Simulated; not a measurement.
Consider the formal exchange of groups at a B–C bond: `S[SiH2]BCCl` + CH₄ → `CB[SiH2]S` + `CCl`.

Computed with an electronic-structure code on PBE0-D4/def2-TZVP structures; ΔE is electronic, products minus reactants. CCSD(T)/CBS is the MP2 limit (def2-TZVPP, def2-QZVPP) plus CCSD(T) − MP2 in def2-TZVPP, frozen cores. This one scheme is used for every species. DFT in def2-TZVPP. B3LYP here is the variant with VWN-RPA as its local correlation; programs differ in this. Each species was taken in one conformer, which may not be the lowest. Close contacts that the SMILES don't draw, and that count in the energies: Cl···B 2.14 Å in `S[SiH2]BCCl`.

`S[SiH2]BCCl`:

```xyz
11

S     1.129    1.780    1.231
Si    1.370   -0.236    0.509
B    -0.206   -0.841   -0.581
C    -1.250    0.202   -1.077
Cl   -1.996   -0.380    0.491
H     0.011    1.513    1.927
H     1.683   -1.152    1.640
H     2.585   -0.144   -0.349
H    -0.319   -1.972   -0.951
H    -1.946   -0.036   -1.877
H    -1.062    1.266   -0.963
```

CH₄:

Z-matrix (Å, degrees):
```
C
H 1 1.090
H 1 1.090 2 109.5
H 1 1.090 2 109.5 3 -120.0
H 1 1.090 2 109.5 3 120.0
```

`CB[SiH2]S`:

```xyz
11

C     0.775    1.271   -1.021
B     0.548   -0.253   -0.874
Si   -0.529   -1.103    0.602
S    -1.321    0.452    1.855
H     0.960    1.608   -2.043
H     1.727    1.431   -0.481
H     0.042    1.916   -0.534
H     1.089   -1.003   -1.641
H     0.311   -2.036    1.408
H    -1.638   -1.918    0.026
H    -1.965   -0.367    2.703
```

`CCl`:

Cartesian coordinates in Å:
```
C 0.041 -0.114 -0.081
Cl -0.461 1.275 0.900
H 0.703 0.237 -0.869
H -0.845 -0.575 -0.511
H 0.561 -0.823 0.560
```

| level | ΔE (kJ/mol) | difference from CCSD(T)/CBS |
| --- | --- | --- |
| PBE-D4 | 27.8 | 7.1 |
| r2SCAN-D4 | 23.1 | 2.4 |
| PBE0-D4 | 22.7 | 2.0 |
| B3LYP-D4 | 17.1 | -3.6 |
| ωB97X-V | 14.9 | -5.8 |
| ωB97M-V | 20.8 | 0.1 |
| B2PLYP | 15.1 | -5.6 |
| PBE | 22.0 | 1.3 |
| r2SCAN | 21.7 | 1.0 |
| PBE0 | 17.6 | -3.1 |
| B3LYP | 7.7 | -13.0 |
| HF/def2-TZVPP | -13.4 | -34.1 |
| MP2/def2-TZVPP | 28.1 | 7.4 |
| SCS-MP2/def2-TZVPP | 19.6 | -1.1 |
| CCSD/def2-TZVPP | 13.7 | -7.0 |
| CCSD(T)/def2-TZVPP | 21.2 | 0.5 |
| HF/def2-QZVPP | -14.4 | -35.1 |
| MP2/def2-QZVPP | 27.5 | 6.8 |
| SCS-MP2/def2-QZVPP | 18.5 | -2.2 |
| HF/CBS(def2) | -14.6 | -35.3 |
| MP2/CBS(def2) | 27.6 | 6.9 |
| CCSD/CBS(def2) | 13.2 | -7.5 |
| CCSD(T)/CBS | 20.7 | 0 |

Largest T1 diagnostic among the species: 0.012.

From PBE to PBE0 (25 % exact exchange), in def2-TZVPP and without D4, ΔE moves by −4.5 kJ/mol. In def2-TZVPP, CCSD(T) changes the Hartree–Fock value by +34.6 kJ/mol (the triples alone add +7.5 kJ/mol) and MP2 changes it by +41.6 kJ/mol.

CCSD(T)/CBS has its own doubt, a few kJ/mol and more with outer-core shells, so smaller differences from it don't rank the levels.

Wall-clock times of runs on species here (5 to 11 atoms): PBE-D4/def2-TZVPP single point (4 runs), 0.3 to 3.4 s each on 2 to 4 threads; B3LYP-D4/def2-TZVPP single point (4 runs), 0.4 to 7.5 s each on 2 to 4 threads; B97M-V/def2-TZVPP single point (3 runs), 1 to 12 s each on 2 threads; PBE0-D4/def2-TZVP vibrational analysis (3 runs), 1.7 s to 2.7 min each on 2 threads; PBE0-D4/def2-TZVP relaxation (4 runs), 0.85 to 45 s each on 2 to 4 threads; CCSD(T)/def2-TZVPP single point (4 runs), 0.55 s to 6 min each on 2 to 4 threads. They ran on Arm Neoverse V1 or Arm Neoverse V2 (where recorded). Some hosts were shared, and the program was a development build.
